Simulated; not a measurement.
Input (CCSD(T)/aug-cc-pVDZ):

Input:
```yaml
crystal:
  periodic: [false, false, false]
  atoms:
    - {symbol: B, position_ang: [-0.00000000, -0.00000000, -0.20551333]}
    - {symbol: H, position_ang: [0.00000000, 0.00000000, 1.02756663]}
basis:
  gaussian:
    orbitals: aug-cc-pVDZ
magnetization: {spin_polarized: false}
correlation: {method: ccsd_t, electrons: outside_noble_gas}
```

Output:

```
WARN dft: RAYON_NUM_THREADS=1 ignored (pool sized by the plan → 1); use --threads N
Functional definition: HF
integrals: 0.00 GiB planned
315 factors; integrals over basis functions are off by at most 3.9e-4 eV
mean field: 0.05 GiB planned
mean field evaluation 1: about -683.3473 eV, gradient 7.2e0 eV
mean field evaluation 2: about -683.3467 eV, gradient 7.2e0 eV
mean field evaluation 4: about -683.7223 eV, gradient 4.6e-1 eV
mean field evaluation 8: about -683.7249 eV, gradient 1.9e-4 eV
mean field evaluation 16: about -683.7249 eV, gradient 1.0e-6 eV
mean field -683.72492102 eV, -25.1264274021 hartree, gradient 1.0e-6 eV, S^2 0.000000; 0 other end points of the search recorded, 0 dependent functions left out; unrestricted orbitals would lower it
1 core orbitals not correlated
reference -683.72492102 eV, -25.1264274021 hartree; 2, 2 occupied and 29, 29 virtual orbitals, 315 factors
second order -1.69738634 eV of doubles, -0.00000000 eV of singles
coupled cluster: 0.05 GiB planned
cycle   1  -2.14779053 eV  change   -4.5e-1 eV  update   6.6e-2
cycle   2  -2.42145184 eV  change   -2.7e-1 eV  update   3.4e-2
cycle   3  -2.44024103 eV  change   -1.9e-2 eV  update   1.1e-2
cycle   4  -2.44470737 eV  change   -4.5e-3 eV  update   2.9e-3
cycle   5  -2.44412154 eV  change    5.9e-4 eV  update   1.2e-3
cycle   6  -2.44385832 eV  change    2.6e-4 eV  update   4.7e-4
cycle   7  -2.44424886 eV  change   -3.9e-4 eV  update   1.3e-4
cycle   8  -2.44422545 eV  change    2.3e-5 eV  update   3.8e-5
cycle   9  -2.44417740 eV  change    4.8e-5 eV  update   1.2e-5
cycle  10  -2.44419203 eV  change   -1.5e-5 eV  update   3.1e-6
cycle  11  -2.44419171 eV  change    3.2e-7 eV  update   7.6e-7
perturbative correction -0.04116480 eV, -0.0015127786 hartree
Total energy: -686.21027754 eV, -25.2177625694 hartree
```
